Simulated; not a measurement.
The same path of AlF$_{4}$H$_{3}$OSi (10 atoms, charge 0, multiplicity 1) was run 3 times with different band settings. Lost on the way: Si1–F2, F5–Al7, O6–H10. Made: F2–H10.

Computed with RKS PBE-D4/def2-SVP.

Relaxed end points:

```xyz
10
Properties=species:S:1:pos:R:3
Si -0.246 0.168 0.235
F 0.399 0.658 1.662
F 0.873 -0.905 -0.216
F -0.319 1.588 -0.532
F -1.321 -0.528 -1.206
O -1.699 -0.422 1.039
Al -2.823 -1.127 -0.359
H -2.854 -2.713 -0.274
H -4.056 -0.155 -0.596
H -1.710 -0.301 2.007
```

```xyz
10
Properties=species:S:1:pos:R:3
Si -0.210 -0.121 -0.456
F -0.660 0.825 2.344
F 0.940 -0.936 0.314
F 0.161 1.440 -0.522
F -0.258 -0.673 -1.974
O -1.684 -0.349 0.240
Al -3.181 -1.242 0.052
H -3.329 -2.185 -1.216
H -4.221 -0.976 1.220
H -1.315 0.479 1.754
```

Common settings: spring 5.0 eV/Å²; optimiser quadratic models (default); start path through a guess of the saddle point; force threshold 0.03 eV/Å; end points relaxed.

| run | movable images | climbing image | iteration limit |
| --- | --- | --- | --- |
| 1 | 5 | yes | 60 |
| 2 | 6 | no | 60 |
| 3 | 5 | yes | 10 |

(1) What does each run give, and how far can it be trusted?

## Answers

(1) Run 1: converged after 30 iterations, highest image 1.304 eV above the first end. A vibrational analysis at the climbing image gives one clearly imaginary mode, 87i cm⁻¹: a first-order saddle point.
Run 2: converged after 41 iterations, highest image 1.300 eV above the first end. No image climbed, so the highest image needn't sit at the top of the path.
Run 3: not converged after 10 iterations, highest image 1.546 eV above the first end. The band didn't meet its force threshold, so its energies are provisional: the largest band force was still 0.50 eV/Å, and over the last iterations the top moved between 1.52 and 1.61 eV.
The orbitals stay closed-shell, which can raise the energy where a bond breaks towards radicals; this wasn't checked here.

Timing: 6 timed runs behind this (1 unconverged or failed) lasted 22 s to 4.8 min of wall time each (median 52 s), on 4 threads of AMD EPYC 7R43 (Zen 3). For example: PBE-D4/def2-SVP relaxation (2 runs, 10 atoms), 22 to 33 s each; PBE-D4/def2-SVP vibrational analysis, 45 s; PBE-D4/def2-SVP path search (2 runs, 10 atoms), 3.1 to 4.8 min each. Launch command: `dft run input.yaml --threads 4 --pin off --max-ram 5120MiB --backend cpu --events-out ev --progress --plain --runs-dir out`. Each time covers all that its run computed. The hosts were shared, so the times are rough. The program was a development build.
